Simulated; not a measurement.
Correlation energies from several functionals, in hartree. Species: Ni27+ 1s1; Yb [Xe] 4f14 6s2; Se+ [Ar] 3d10 4s2 4p3; Am+ [Rn] 5f7 7s1; K4+ [Ne] 3s2 3p3. All-electron calculation, non-relativistic Kohn-Sham, PBE, spin-polarised, spherical densities, point nucleus. Program: a radial shooting solver on a logarithmic mesh with Libxc functionals. Every spin shell is full or empty, so the densities are truly spherical. Functionals are evaluated on that one density, not self-consistently.

functional      Ni27+       Yb      Se+      Am+       K4+
PW92        -0.064530  -7.1096  -2.9851  -9.9795   -1.2617
VWN5        -0.064444  -7.1392  -2.9995  -10.019   -1.2682
PZ          -0.065314  -7.1132  -2.9793  -9.9830   -1.2547
LYP                 0  -3.7358  -1.5824  -5.1313  -0.63292
P86         -0.037439  -4.6532  -1.8037  -6.6712  -0.65935
PW91        -0.010811  -4.4351  -1.7237  -6.3732  -0.63821
OP (B88)            0  -3.6472  -1.5218  -5.0441  -0.60547
TPSS                0  -4.1278  -1.5890  -5.9457  -0.57968
r2SCAN              0  -4.2156  -1.6055  -6.0244  -0.57998
Tao-Mo              0  -4.0284  -1.5143  -5.8346  -0.52768

Run times: 5 timed runs behind this took 0.03 to 0.24 s of wall time each (median 0.14 s), on one thread (processor not recorded).
